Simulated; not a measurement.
The americium ion Am40+, 55 electrons, occupied as [Kr] 4d9 4f9 5f1 (not the ground configuration). Method: non-relativistic Kohn-Sham, PBE, spin-polarised, spherical densities, point nucleus; open shells are filled with parallel spins first (spin-orbit coupling, left out, can overturn this in heavy ions); relativity is left out, which matters for an element this heavy; computed with a radial shooting solver on a logarithmic mesh with Libxc functionals.

Local quantities along the radius. ELF = 1/(1 + alpha^2) is the electron localisation function; alpha = (tau - tau_W)/tau_unif compares the Pauli kinetic energy density with that of the uniform gas (summed over spins).

| r (bohr) | ELF | alpha |
|---|---|---|
| 0.00116 | 0.999 | 0.02713 |
| 0.001319 | 0.999 | 0.02825 |
| 0.001499 | 0.999 | 0.02959 |
| 0.001717 | 0.999 | 0.03129 |
| 0.001952 | 0.999 | 0.03323 |
| 0.002218 | 0.999 | 0.03558 |
| 0.002541 | 0.999 | 0.03866 |
| 0.002888 | 0.998 | 0.04227 |
| 0.003283 | 0.998 | 0.04679 |
| 0.003761 | 0.997 | 0.05293 |
| 0.004274 | 0.996 | 0.06041 |
| 0.004858 | 0.995 | 0.07020 |
| 0.005521 | 0.993 | 0.08323 |
| 0.006326 | 0.990 | 0.1022 |
| 0.00719 | 0.984 | 0.1272 |
| 0.008171 | 0.974 | 0.1625 |
| 0.009362 | 0.955 | 0.2174 |
| 0.01064 | 0.921 | 0.2937 |
| 0.01209 | 0.859 | 0.4057 |
| 0.01385 | 0.749 | 0.5792 |
| 0.01575 | 0.608 | 0.8026 |
| 0.0179 | 0.468 | 1.067 |
| 0.02034 | 0.370 | 1.305 |
| 0.0233 | 0.334 | 1.411 |
| 0.02649 | 0.366 | 1.316 |
| 0.0301 | 0.453 | 1.100 |
| 0.03449 | 0.572 | 0.8653 |
| 0.0392 | 0.663 | 0.7133 |
| 0.04455 | 0.706 | 0.6459 |
| 0.05104 | 0.690 | 0.6700 |
| 0.05801 | 0.615 | 0.7905 |
| 0.06593 | 0.500 | 0.9990 |
| 0.07494 | 0.406 | 1.210 |
| 0.08585 | 0.392 | 1.246 |
| 0.09758 | 0.470 | 1.062 |
| 0.1109 | 0.588 | 0.8364 |
| 0.1271 | 0.673 | 0.6974 |
| 0.1444 | 0.667 | 0.7071 |
| 0.1641 | 0.557 | 0.8915 |
| 0.188 | 0.384 | 1.267 |
| 0.2137 | 0.322 | 1.452 |
| 0.2429 | 0.417 | 1.182 |
| 0.2761 | 0.594 | 0.8274 |
| 0.3163 | 0.717 | 0.6289 |
| 0.3595 | 0.741 | 0.5905 |
| 0.4086 | 0.684 | 0.6800 |
| 0.4681 | 0.499 | 1.002 |
| 0.532 | 0.236 | 1.798 |
| 0.6046 | 0.076 | 3.480 |
| 0.6927 | 0.031 | 5.633 |
| 0.7873 | 0.019 | 7.198 |
| 0.8948 | 0.010 | 9.781 |
| 1.017 | 0.004 | 16.19 |
| 1.165 | 0.001 | 35.56 |
| 1.324 | 0.000 | 96.20 |
| 1.505 | 0.000 | 341.4 |
| 1.724 | 0.000 | 1828 |

On this mesh the ELF has minima near r = 0.023, 0.086, 0.21 bohr, which separate the shells, and maxima near 0.045 (0.71), 0.13 (0.67), 0.36 (0.74).

Self-consistent cycle (total energy in hartree, residual of the potential): 1: -26551.05878, 1e+02; 2: -26682.01811, 7e+01; 3: -26773.08669, 2e+00; 4: -26773.50597, 1e+00; 5: -26773.52257, 9e-02; 6: -26773.52281, 6e-03; 7: -26773.52281, 1e-03; 8: -26773.52281, 6e-04; 9: -26773.52281, 2e-05; 10: -26773.52281, 1e-05; 11: -26773.52281, 3e-06; 12: -26773.52281, 2e-07; 13: -26773.52281, 6e-09.

Run time: the calculation behind this took 0.18 s of wall time on one thread of Arm Neoverse V2. The host was shared with other jobs.
